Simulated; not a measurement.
All-electron atom: Fr81+ in [He] 2s2 2p2. All-electron calculation, scalar-relativistic Kohn-Sham, PBE, spin-polarised, spherical densities, point nucleus; open shells are filled with parallel spins first (spin-orbit coupling, left out, can overturn this in heavy ions). Program: a radial shooting solver on a logarithmic mesh with Libxc functionals.

Normalised radial functions P(r) = r R(r), r in bohr:

| r | 1s up | 2s up |
|---|---|---|
| 0.001217 | 3.0325 | 1.1817 |
| 0.001351 | 3.2482 | 1.2627 |
| 0.001499 | 3.4749 | 1.3470 |
| 0.001676 | 3.7309 | 1.4412 |
| 0.00186 | 3.9790 | 1.5313 |
| 0.002064 | 4.2361 | 1.6233 |
| 0.00229 | 4.5012 | 1.7164 |
| 0.002562 | 4.7937 | 1.8166 |
| 0.002842 | 5.0697 | 1.9083 |
| 0.003154 | 5.3473 | 1.9971 |
| 0.0035 | 5.6235 | 2.0810 |
| 0.003914 | 5.9151 | 2.1633 |
| 0.004343 | 6.1759 | 2.2294 |
| 0.004819 | 6.4221 | 2.2823 |
| 0.005348 | 6.6480 | 2.3186 |
| 0.005981 | 6.8617 | 2.3345 |
| 0.006637 | 7.0255 | 2.3232 |
| 0.007364 | 7.1486 | 2.2818 |
| 0.008171 | 7.2241 | 2.2055 |
| 0.00914 | 7.2441 | 2.0786 |
| 0.01014 | 7.1988 | 1.9140 |
| 0.01125 | 7.0864 | 1.6999 |
| 0.01249 | 6.9030 | 1.4327 |
| 0.01397 | 6.6238 | 1.0831 |
| 0.0155 | 6.2893 | 0.7005 |
| 0.0172 | 5.8862 | 0.2640 |
| 0.01908 | 5.4214 | -0.2213 |
| 0.02134 | 4.8641 | -0.7889 |
| 0.02368 | 4.3086 | -1.3443 |
| 0.02628 | 3.7335 | -1.9102 |
| 0.02916 | 3.1573 | -2.4660 |
| 0.03261 | 2.5570 | -3.0261 |
| 0.03618 | 2.0373 | -3.4828 |
| 0.04015 | 1.5698 | -3.8517 |
| 0.04455 | 1.1653 | -4.1091 |
| 0.04983 | 0.8072 | -4.2399 |
| 0.05529 | 0.5471 | -4.2140 |
| 0.06135 | 0.3524 | -4.0457 |
| 0.06808 | 0.2144 | -3.7465 |
| 0.07614 | 0.1170 | -3.3046 |
| 0.08449 | 0.0620 | -2.8184 |
| 0.09375 | 0.0303 | -2.2995 |
| 0.104 | 0.0136 | -1.7878 |
| 0.1164 | 0.0052 | -1.2852 |
| 0.1291 | 0.0019 | -0.8906 |
| 0.1433 | 0.0006 | -0.5789 |
| 0.159 | 0.0002 | -0.3506 |
| 0.1778 | 0.0000 | -0.1872 |
| 0.1973 | 0.0000 | -0.0956 |
| 0.2189 | 0.0000 | -0.0443 |
| 0.2429 | 0.0000 | -0.0185 |
| 0.2717 | 0.0000 | -0.0063 |
| 0.3015 | 0.0000 | -0.0020 |
| 0.3345 | 0.0000 | -0.0006 |
| 0.3712 | 0.0000 | -0.0001 |
| 0.4151 | 0.0000 | 0.0000 |
| 0.4606 | 0.0000 | 0.0000 |

1s up: eigenvalue -111461 eV, 0 radial nodes, <r> = 0.0148 bohr, 90 % of the charge inside 0.0272 bohr. 2s up: eigenvalue -27441 eV, 1 radial node at r = 0.0182 bohr, <r> = 0.0604 bohr, 90 % of the charge inside 0.0937 bohr.

Cost: the run behind this needed 0.12 s on one thread (processor not recorded).
